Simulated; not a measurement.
Species: Ne. Configuration: [He] 2s2 2p5 3p1 (not the ground configuration).

Method: non-relativistic Kohn-Sham, BLYP, spin-polarised, spherical densities, point nucleus; open shells are filled with parallel spins first; computed with a radial shooting solver on a logarithmic mesh with Libxc functionals.

Energy parts (hartree):
part                      energy
total                 -128.27828
kinetic                128.02202
electron-nucleus      -305.03611
Hartree                 60.75899
exchange-correlation   -12.02318

Orbitals (lengths in bohr, moments of r in powers of bohr; r(max) is where P^2 peaks):
| orbital | occ. | eigenvalue (hartree) | <r^4> | <r> | r(max) |
|---|---|---|---|---|---|
| 1s up | 1 | -31.15851 | 0.002974 | 0.1583 | 0.1029 |
| 1s down | 1 | -31.12513 | 0.002960 | 0.1581 | 0.1028 |
| 2s up | 1 | -1.86274 | 1.579 | 0.8631 | 0.6709 |
| 2s down | 1 | -1.78747 | 1.664 | 0.8717 | 0.6742 |
| 2p up | 3 | -1.01578 | 2.459 | 0.8780 | 0.5984 |
| 2p down | 2 | -0.93992 | 2.769 | 0.8979 | 0.6045 |
| 3p up | 1 | -0.05363 | 2756 | 5.768 | 4.703 |

The highest occupied level is 3p up at -1.459 eV. Spin moment in Bohr magnetons: 2. The spin density at the nucleus is -0.0030 e/bohr^3 (1s -0.3918, 2s 0.3888), a Fermi contact field of -0.156 T. Summed over all electrons, <r^2> = 46.18 bohr^2, which gives a Langevin (diamagnetic) susceptibility term of -36.6 x 10^-6 cm^3/mol. The density falls to 0.001 e/bohr^3 at r = 3.60 bohr. The electron density at the nucleus is 624.8 e/bohr^3. Virial ratio -V/T = 2.00200.

Time and hardware: the calculation behind this needed 0.13 s on one thread (processor not recorded).
